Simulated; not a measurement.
Input (CCSD(T)/aug-cc-pVDZ):

Input:
```yaml
crystal:
  periodic: [false, false, false]
  atoms:
    - {symbol: C, position_ang: [-1.46523764, 0.04344987, 0.04013748]}
    - {symbol: C, position_ang: [-0.26350574, -0.33010884, -0.82828837]}
    - {symbol: C, position_ang: [1.20378883, -0.08069761, -0.17504791]}
    - {symbol: O, position_ang: [1.12284956, 0.36612426, 0.97614474]}
    - {symbol: H, position_ang: [-1.42073719, -0.49320804, 0.99222753]}
    - {symbol: H, position_ang: [-1.43221667, 1.10697227, 0.29437767]}
    - {symbol: H, position_ang: [-2.43248839, -0.16760452, -0.43274858]}
    - {symbol: H, position_ang: [-0.26435466, 0.22290252, -1.77811960]}
    - {symbol: H, position_ang: [-0.28327234, -1.39391692, -1.10570224]}
basis:
  gaussian:
    orbitals: aug-cc-pVDZ
total_charge: -1
magnetization: {spin_polarized: false}
correlation: {method: ccsd_t, electrons: outside_noble_gas}
output: {forces: true}
```

Output:

```
Functional definition: HF
integrals: 0.33 GiB planned
1354 factors; integrals over basis functions are off by at most 8.5e-4 eV
mean field: 0.52 GiB planned
mean field evaluation 1: about -5204.0457 eV, gradient 2.6e1 eV
mean field evaluation 2: about -5204.0467 eV, gradient 2.6e1 eV
mean field evaluation 4: about -5206.1443 eV, gradient 5.3e0 eV
mean field evaluation 8: about -5206.2326 eV, gradient 1.6e-1 eV
mean field evaluation 16: about -5206.2221 eV, gradient 1.2e0 eV
mean field evaluation 32: about -5199.2610 eV, gradient 8.6e-2 eV
mean field -5206.23293658 eV, -191.3255315077 hartree, gradient 9.2e-7 eV, S^2 0.000000; 0 other end points of the search recorded, 0 dependent functions left out
4 core orbitals not correlated
reference -5206.23293658 eV, -191.3255315077 hartree; 12, 12 occupied and 121, 121 virtual orbitals, 1354 factors
densities: 2.04 GiB planned
second order -17.46280089 eV of doubles, -0.00000000 eV of singles
coupled cluster: 1.20 GiB planned
cycle   1  -17.76095699 eV  change   -3.0e-1 eV  update   1.3e-1
cycle   2  -18.26146055 eV  change   -5.0e-1 eV  update   4.7e-2
cycle   3  -18.42972643 eV  change   -1.7e-1 eV  update   3.7e-2
cycle   4  -18.45552501 eV  change   -2.6e-2 eV  update   1.7e-2
cycle   5  -18.44347998 eV  change    1.2e-2 eV  update   1.4e-2
cycle   6  -18.44334976 eV  change    1.3e-4 eV  update   8.7e-3
cycle   7  -18.44653076 eV  change   -3.2e-3 eV  update   5.0e-3
cycle   8  -18.44623733 eV  change    2.9e-4 eV  update   2.7e-3
cycle   9  -18.44622704 eV  change    1.0e-5 eV  update   1.3e-3
cycle  10  -18.44756454 eV  change   -1.3e-3 eV  update   7.6e-4
cycle  11  -18.44724039 eV  change    3.2e-4 eV  update   4.7e-4
cycle  12  -18.44688426 eV  change    3.6e-4 eV  update   2.9e-4
cycle  13  -18.44692804 eV  change   -4.4e-5 eV  update   1.5e-4
cycle  14  -18.44685696 eV  change    7.1e-5 eV  update   8.2e-5
cycle  15  -18.44686938 eV  change   -1.2e-5 eV  update   3.4e-5
cycle  16  -18.44688913 eV  change   -2.0e-5 eV  update   2.1e-5
cycle  17  -18.44689614 eV  change   -7.0e-6 eV  update   1.2e-5
cycle  18  -18.44689731 eV  change   -1.2e-6 eV  update   7.2e-6
cycle  19  -18.44689520 eV  change    2.1e-6 eV  update   4.5e-6
cycle  20  -18.44689496 eV  change    2.4e-7 eV  update   2.6e-6
perturbative correction -0.73834555 eV, -0.0271336987 hartree
the calculation of the forces begins
Total energy: -5225.41817709 eV, -192.0305760925 hartree
Atom 0 at    -1.465238     0.043450     0.040137 Å, force     0.132268     0.028376     0.069781 eV/Å
Atom 1 at    -0.263506    -0.330109    -0.828288 Å, force     0.286386    -0.006684    -0.008944 eV/Å
Atom 2 at     1.203789    -0.080698    -0.175048 Å, force    -0.237543    -0.338054    -0.878085 eV/Å
Atom 3 at     1.122850     0.366124     0.976145 Å, force     0.116211     0.400155     1.029205 eV/Å
Atom 4 at    -1.420737    -0.493208     0.992228 Å, force    -0.005847    -0.251858     0.405098 eV/Å
Atom 5 at    -1.432217     1.106972     0.294378 Å, force    -0.003768     0.468222     0.093204 eV/Å
Atom 6 at    -2.432488    -0.167605    -0.432749 Å, force    -0.340952    -0.103659    -0.233296 eV/Å
Atom 7 at    -0.264355     0.222903    -1.778120 Å, force     0.029592     0.254540    -0.386946 eV/Å
Atom 8 at    -0.283272    -1.393917    -1.105702 Å, force     0.023654    -0.451037    -0.090016 eV/Å
Dipole moment:    -1.142343     0.048559     0.088534 e Å
```
